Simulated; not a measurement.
Species: the flerovium ion Fl0.2+. Configuration: [Xe] 4f(up 7, down 6.8) 5d10 5f14 6s2 6p6 6d10 7s2 7p2 (fractional occupations, a model configuration).

Method: non-relativistic Kohn-Sham, TPSS, spin-polarised, spherical densities, point nucleus; open shells are filled with parallel spins first (spin-orbit coupling, left out, can overturn this in heavy ions); meta-GGA in the generalised Kohn-Sham scheme; relativity is left out, which matters for an element this heavy; computed with a radial shooting solver on a logarithmic mesh with Libxc functionals.

Energy parts (hartree):
part                        energy
total                  -42687.2287
kinetic                 42680.4267
electron-nucleus      -101089.9322
Hartree                 16337.9485
exchange-correlation     -615.6717

Orbitals (lengths in bohr, moments of r in powers of bohr):
orbital  occ.  eigenvalue (hartree)      <r^2>
1s up       1             -5765.066  0.0002342
1s down     1             -5765.066  0.0002342
2s up       1             -1045.066   0.003541
2s down     1             -1045.065   0.003541
2p up       3             -1017.947   0.002586
2p down     3             -1017.946   0.002586
3s up       1             -283.8867    0.02066
3s down     1             -283.8700    0.02066
3p up       3             -270.0272    0.01866
3p down     3             -270.0121    0.01866
3d up       5             -244.2028    0.01386
3d down     5             -244.1920    0.01386
4s up       1             -81.38833    0.08616
4s down     1             -81.37392    0.08617
4p up       3             -74.51847    0.08474
4p down     3             -74.50378    0.08475
4d up       5             -61.62828    0.08011
4d down     5             -61.61258    0.08012
4f up       7             -43.47797    0.06759
4f down   6.8             -43.45889    0.06760
5s up       1             -20.58289     0.3227
5s down     1             -20.57971     0.3228
5p up       3             -17.53442     0.3380
5p down     3             -17.53124     0.3380
5d up       5             -11.98098     0.3749
5d down     5             -11.97771     0.3749
5f up       7              -4.80615     0.4769
5f down     7              -4.80275     0.4770
6s up       1              -3.65731      1.368
6s down     1              -3.65454      1.368
6p up       3              -2.61172      1.588
6p down     3              -2.60894      1.586
6d up       5              -0.93428      2.488
6d down     5              -0.92785      2.448
7s up       1              -0.38752      9.195
7s down     1              -0.33962      9.185
7p up       2              -0.19605      13.88
7p down     0              -0.14988      15.10

The highest occupied level is 7p up at -5.335 eV. The density falls to 0.001 e/bohr^3 at r = 5.01 bohr. Spin moment in Bohr magnetons: 2.2. The electron density at the nucleus is 1.077e+06 e/bohr^3.

Cost: the calculation behind this took 0.35 s of wall time on one thread (processor not recorded).
